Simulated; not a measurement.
`C[Se][SiH2]O` + CH₄ → `C[SiH2][Se]C` + H₂O  (formal exchange of groups at the Si–O bond)

Calculated with an electronic-structure code (gas phase, PBE0-D4/def2-TZVP geometries, no zero-point term in ΔE). CCSD(T)/CBS adds triple-zeta CCSD(T) − MP2 to the extrapolated MP2 energy (def2 sets, frozen cores). This one scheme is used for every species. DFT in def2-TZVPP. For Se outer-core shells are correlated without core-valence functions, which leaves a few kJ/mol of doubt a bond. Scalar relativity is left out up to krypton. Each species was taken in one conformer, which may not be the lowest.

Is it downhill or uphill in electronic energy at CCSD(T)/CBS, and by how much? (Best estimate.)

Computed: Uphill: ΔE = +91.7 kJ/mol.

What do these levels give: ωB97X-V, PBE, MP2/def2-TZVPP, CCSD/def2-TZVPP, SCS-MP2/def2-QZVPP, MP2/CBS(def2)? (Estimate.)

Computed: ωB97X-V 95.4, PBE 89.9, MP2/def2-TZVPP 94.6, CCSD/def2-TZVPP 95.1, SCS-MP2/def2-QZVPP 97.2, MP2/CBS(def2) 92.7 kJ/mol.

Largest T1 diagnostic among the species: 0.010.

The D4 term adds −4.1 kJ/mol with B3LYP and −2.4 kJ/mol with PBE0; it sums over pairs of atoms, weighted by their polarisabilities, and B3LYP, whose exchange is more repulsive, gets the larger term. In def2-TZVPP, CCSD(T) changes the Hartree–Fock value by −16.3 kJ/mol (the triples alone add −1.6 kJ/mol) and MP2 changes it by −15.3 kJ/mol.

B3LYP here is the variant with VWN-RPA as its local correlation; programs differ in this.

Wall-clock times of runs on species here (3 to 12 atoms): PBE0-D4/def2-TZVPP single point (4 runs), 0.2 to 2.5 s each; CCSD(T)/def2-TZVPP single point (4 runs), 0.3 s to 2 min each. They ran on 2 to 4 threads of Arm Neoverse V2 (where recorded). Some hosts were shared, so the times are rough. The program was a development build.
